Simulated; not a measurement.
`CC[N](C)[Ti]([Cl])([Cl])[Cl]` + NH₃ → `[NH2][Ti]([Cl])([Cl])[Cl]` + `CCNC`  (ligand exchange at a Ti–N bond)

Program: an electronic-structure code. Geometries: PBE0-D4/def2-TZVP. ΔE: electronic, gas phase. CCSD(T)/CBS adds triple-zeta CCSD(T) − MP2 to the extrapolated MP2 energy (def2 sets, frozen cores). This one scheme is used for every species. For Ti outer-core shells are correlated without core-valence functions, which leaves a few kJ/mol of doubt a bond. Scalar relativity is left out up to krypton. One conformer a species, not always the lowest.

```csv
level,ΔE (eV)
CCSD/def2-TZVPP,0.35
MP2/CBS(def2),0.60
```

Problem. What does CCSD(T)/CBS give? (An estimate is asked.)

Solution. The calculation gave: +0.45 eV. The listed levels differ from it by -0.10, 0.15 eV.

Largest T1 diagnostic among the species: 0.025, so the coupled-cluster value is less sure than usual.

In def2-TZVPP, CCSD(T) changes the Hartree–Fock value by +0.44 eV (the triples alone add +0.10 eV) and MP2 changes it by +0.58 eV. At CCSD(T), def2-SVP lies +0.10 eV from the extrapolated value and def2-TZVPP −0.01 eV. The D4 term adds +0.20 eV with B3LYP and +0.12 eV with PBE0; it sums over pairs of atoms, weighted by their polarisabilities, and B3LYP, whose exchange is more repulsive, gets the larger term.

B3LYP here is the variant with VWN-RPA as its local correlation; programs differ in this.

CCSD(T)/CBS has its own doubt, a few kJ/mol and more with outer-core shells, so smaller differences from it don't rank the levels.

Wall-clock times of runs on species here (4 to 16 atoms): PBE0-D4/def2-TZVPP single point (4 runs), 0.46 to 5.5 s each on 2 to 4 threads, plus one NVIDIA H100 GPU for one of the runs; PBE0-D4/def2-TZVP vibrational analysis (4 runs), 7.5 s to 2.9 min each on 2 to 4 threads, plus one NVIDIA H100 GPU for one of the runs. The processor was AMD EPYC 7R13 (where recorded). Some hosts and some GPUs were shared with other jobs. The program was a development build.
